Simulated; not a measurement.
Neutral dubnium inside a hard spherical wall (all orbitals vanish at R), configuration held at [Rn] 5f14 6d3 7s2 and not refilled when levels cross. All-electron calculation, scalar-relativistic Kohn-Sham, LDA (Slater exchange, Perdew-Wang correlation), spin-polarised, spherical densities, finite nucleus; open shells are filled with parallel spins first (spin-orbit coupling, left out, can overturn this in heavy ions); Fermi nuclear charge, rms radius 5.96 fm (estimated from 0.836 A^(1/3) + 0.57 fm). Program: a radial shooting solver on a logarithmic mesh with Libxc functionals. Eigenvalues in eV for spin up, with the zero of energy where the potential of the charges vanishes at infinity; a dash marks a level that is unbound or too diffuse for the functional's potential to be trusted. A positive occupied level is held by the wall or, in an anion where self-interaction has pushed it up, behind a barrier. The pressure on the wall is -dE/dV.

R (bohr)	E (hartree)	kinetic (hartree)	e(6p)	e(5f)	e(7s)	e(6d)	e(7p, empty)	e(7d, empty)	pressure (GPa)
free	-39429.6065	49606.053	-37.386	-23.479	-6.992	-3.594	-1.456	-	0
12	-39429.6065	49606.054	-37.380	-23.472	-6.987	-3.589	-1.420	1.961	0.000879
10	-39429.6060	49606.058	-37.343	-23.434	-6.961	-3.557	-1.306	2.918	0.0133
8	-39429.6013	49606.099	-37.105	-23.188	-6.781	-3.350	-0.804	5.125	0.225
6	-39429.5497	49606.439	-35.772	-21.790	-5.620	-2.148	1.612	11.619	4.46
5	-39429.4132	49607.158	-33.780	-19.653	-3.434	-0.190	5.641	19.977	22.5
4	-39428.9054	49609.451	-29.635	-15.054	2.884	4.567	16.459	38.683	139
3.5	-39428.1874	49612.547	-25.853	-10.748	10.453	9.545	28.623	57.222	400
3	-39426.4908	49619.800	-19.243	-3.278	26.020	18.878	51.996	89.825	1360
2.5	-39421.8547	49639.130	-5.410	11.363	61.843	38.826	101.34	153.29	5740
1.5	-39342.1198	49929.573	156.94	131.78	449.77	255.27	564.68	679.43	273000

Run times: 11 timed runs behind this took 0.34 to 0.41 s of wall time each (median 0.37 s), on one thread (processor not recorded).
